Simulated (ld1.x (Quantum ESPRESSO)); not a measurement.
Building the ultrasoft potential for Sc (PBEsol, scalar-relativistic).

| Property | Result |
| --- | --- |
| Element | scandium |
| Generator | ld1.x (Quantum ESPRESSO) 7.5 |
| Type | ultrasoft |
| Functional | PBEsol |
| Relativity | scalar-relativistic |
| Frozen core | [Ar] |
| Valence charge | 3 |
| Reference configuration | 3d1.5 4s1.5 4p0 |
| Partial waves | 4s (bound): rcut 2.90, rcutus 3.85 bohr; 4s channel at 3.55 Ry: rcut 2.90, rcutus 3.85 bohr; 4p (bound, empty): rc 1.60 bohr; 4p channel at 0.8 Ry: rc 1.60 bohr; 3d (bound): rcut 2.10, rcutus 2.85 bohr; 3d channel at 3.95 Ry: rcut 2.10, rcutus 2.85 bohr; 4f channel at 0.1 Ry: rc 3.35 bohr |
| Local potential | the f channel |
| Core correction | a·sin(br)/r model core, default radius (core density twice the valence density) |
| Augmentation charge | built from norm-conserving waves at rcut, not smoothed further |

All-electron outer shells of the reference configuration (PBEsol, scalar-relativistic, ld1.x):

```csv
shell,level (eV),outermost node (bohr),outermost maximum (bohr)
3s,-53.16,0.42,0.93
3p,-31.92,0.39,0.97
4s,-3.81,1.34,3.22
3d,-2.09,–,1.13
4p,-1.26,1.51,4.23
```

(1) Does this generation succeed?

## Answers

(1) No. ld1.x (Quantum ESPRESSO) 7.5 stopped with "run_pseudo: Errors in PS-KS equation": the pseudo-atom solver did not find the valence states with the expected number of nodes, which is the usual sign of a ghost state. Before that it printed "Warning: n=1, l=0 expected 0 nodes, found 1".

The run behind this lasted 0.74 s of wall time on one thread (processor not recorded).
